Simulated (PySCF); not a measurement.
Species: [W(PH2)(CO)5]-, C5H2O5PW (charge -1 and singlet state).
Bonds: W1–P2, W1–C5, W1–C7, W1–C9, W1–C11, W1–C13, C5–O6, C7–O8, C9–O10, C11–O12, C13–O14. Hydrogens: H3, H4 on P2.

Method used: PBE0-D3(BJ)/def2-SVP geometry optimisation, gas phase, def2 core potentials past Kr (PySCF).

Task: List the bond lengths and angles at this level.

Result: 
| bond | length (pm) |
| --- | --- |
| W1–P2 | 267.8 |
| W1–C5 | 199.4 |
| W1–C7 and 3 like bonds | 205.0 |
| P2–H3, P2–H4 | 143.7 |
| C5–O6 | 116.3 |
| C7–O8 and 3 like bonds | 115.3 |

Bonds in one row agree within 1 pm and their mean is given. A selection of angles:
| angle | degrees |
| --- | --- |
| P2–W1–C5 | 178.8 |
| P2–W1–C7 | 86.6 |
| P2–W1–C11 | 83.8 |
| C5–W1–C7 | 93.5 |
| C5–W1–C11 | 95.0 |
| C7–W1–C9 | 173.1 |
| C7–W1–C11 | 89.9 |
| C11–W1–C13 | 172.0 |
| W1–P2–H3 | 99.6 |
| H3–P2–H4 | 91.5 |
| W1–C5–O6 | 179.1 |
| W1–C7–O8 | 178.2 |
| W1–C13–O14 | 178.9 |

W1 (tungsten bonded to 5 C and P) is distorted octahedral (the three widest angles are 178.8°, 173.1° and 172.0°, the others run from 83.8° to 95.0°). P2 (phosphorus bonded to W and 2 H) is pyramidal (angles 99.6°, 99.6° and 91.5°, sum 290.7°, 0.85 Å off the plane of its three neighbours). The 5 C–W bonds span 1.994 Å (W1–C5) to 2.051 Å (W1–C11), a spread of 0.057 Å.

Point group: Cs (tolerance 0.08 Å). Whether it is a minimum is left open (no frequencies). The geometry's basis has no diffuse functions, a weakness for an anion.

The PBE0-D3(BJ)/def2-SVP geometry optimisation behind this (14 atoms in its input) took 3.7 min (wall time) on one thread of Arm Neoverse V1, with a peak memory of 0.96 GiB. The host was shared with other jobs.
